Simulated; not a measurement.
Values are calculated unless marked as measured or tabulated.
Charge is removed step by step from the 5s1/2 level of Db4+, starting from [Rn] 5f14 6d1. Code: a radial shooting solver on a logarithmic mesh with Libxc functionals. Model: Dirac Kohn-Sham, LDA (Slater exchange, Perdew-Wang correlation), spin-unpolarised, spherical densities, point nucleus; open shells fill j = l - 1/2 first.

removed (e)  E - E(0) (eV)  eigenvalue (eV)  E minus straight line (eV)
0                    0.000          -589.74                       0.000
0.1                 59.104          -592.34                      -1.193
0.2                 118.47          -594.96                      -2.125
0.3                 178.10          -597.60                      -2.795
0.4                 237.99          -600.25                      -3.201
0.5                 298.15          -602.91                      -3.340
0.6                 358.57          -605.59                      -3.213
0.7                 419.27          -608.29                      -2.816
0.8                 480.23          -611.00                      -2.150
0.9                 541.47          -613.72                      -1.211
1                   602.97          -616.46                       0.000

Removing the whole electron costs 602.97 eV by Delta-SCF, against 589.74 eV from minus the eigenvalue at the starting occupation. Slater's transition state (half an electron removed) gives 602.91 eV. Integrating minus the eigenvalue over the occupation (Janak's theorem) gives 602.97 eV. The mean slope of the eigenvalue, de/dn, is 26.7 eV per electron.

Time and hardware: 11 timed runs behind this took 0.29 to 0.31 s of wall time each (median 0.3 s), on one thread (processor not recorded).
